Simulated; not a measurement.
input.yaml

```yaml
crystal:
  periodic: [false, false, false]
  atoms:
    - { symbol: Ge, position_ang: [0.0, 0.0, 0.0] }
    - { symbol: H, position_ang: [0.0, 0.0, 1.9] }
    - { symbol: Cl, position_ang: [2.0935, 0.0, -0.7393] }
    - { symbol: H, position_ang: [-0.73, 1.2648, -0.5162] }
    - { symbol: H, position_ang: [-0.73, -1.2648, -0.5162] }
    - { symbol: O, position_ang: [1.0856, 1.6372, 0.6527] }
    - { symbol: Si, position_ang: [2.4584, 1.5604, 1.6181] }
    - { symbol: H, position_ang: [2.9385, 0.1827, 1.6739] }
    - { symbol: H, position_ang: [3.4991, 2.4152, 1.0544] }
    - { symbol: H, position_ang: [2.1323, 2.0164, 2.9662] }
    - { symbol: H, position_ang: [0.5492, 0.8282, 1.8011] }
basis:
  gaussian: { orbitals: def2-SVP }
hamiltonian:
  xc: b3lyp
relax:
  f_tol: 0.15
  max_steps: 25
  restrain:
    - { distance: [0, 5], at: 2.97, k: 30.0 }
    - { distance: [10, 1], at: 1.86, k: 30.0 }
    - { distance: [0, 1], at: 1.55, k: 30.0 }
    - { distance: [10, 5], at: 1.01, k: 30.0 }
```

Command:

```bash
$ dft run input.yaml --threads 4 --pin off --max-ram 5120MiB --backend cpu --events-out ev --progress --plain --runs-dir out
```

Hardware: 4 threads of Arm Neoverse V1 (shared host).

Task: Roughly how long does this run take, and how much memory?

Result: 24 s, with a peak of 0.3 GiB, for 9 ionic steps.
